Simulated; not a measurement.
Reactions of C₃H₈Ge, SMILES `C=[C](C)[GeH3]`.

Calculated with an electronic-structure code (gas phase, PBE0-D4/def2-TZVP geometries, no zero-point term in ΔE). CBS: MP2 limit from def2 TZ/QZ plus the TZ coupled-cluster correction, frozen cores. This one scheme is used for every species. For Ge, Se outer-core shells are correlated without core-valence functions, which leaves a few kJ/mol of doubt a bond. Scalar relativity is left out up to krypton. Each species was taken in one conformer, which may not be the lowest.

```
                                                     reaction  CCSD/CBS(def2) (kJ/mol)
             `C=[C](C)[GeH3]` + `SS` → `S[S][GeH3]` + propene                      -59
                      `C=[C](C)[GeH3]` → `C[CH]1[CH2][GeH2]1`                       45
                          `C=[C](C)[GeH3]` → `C=C[CH2][GeH3]`                        0
                        `C=[C](C)[GeH3]` → propene + `[GeH2]`                      151
`C=[C](C)[GeH3]` + `B[SiH2]C` → `C[SiH2][BH][GeH3]` + propene                      -17
  `C=[C](C)[GeH3]` + `NB(O)Cl` → `OB(Cl)[NH][GeH3]` + propene                       -9
         `C=[C](C)[GeH3]` + H₂Se → `C=[C]([GeH3])[SeH]` + CH₄                       -3
                       `C=[C](C)[GeH3]` + H₂ → propene + GeH₄                      -37
```

Give the CCSD(T)/CBS values in the same order. (An estimate is asked.)

The calculation gave: -58, 42, 0, 158, -17, -8, -6, -31 kJ/mol.

Largest T1 diagnostic: 0.012, for `C[SiH2][BH][GeH3]`.

Wall times of runs on species here (2 to 13 atoms): PBE0-D4/def2-TZVP relaxation (16 runs), 0.15 s to 2.2 min each; PBE0-D4/def2-TZVP vibrational analysis (14 runs), 0.15 s to 3.4 min each. They ran on 2 to 4 threads of various AMD EPYC, Arm Neoverse and Intel Xeon processors (where recorded). Some hosts were shared, and the program was a development build.
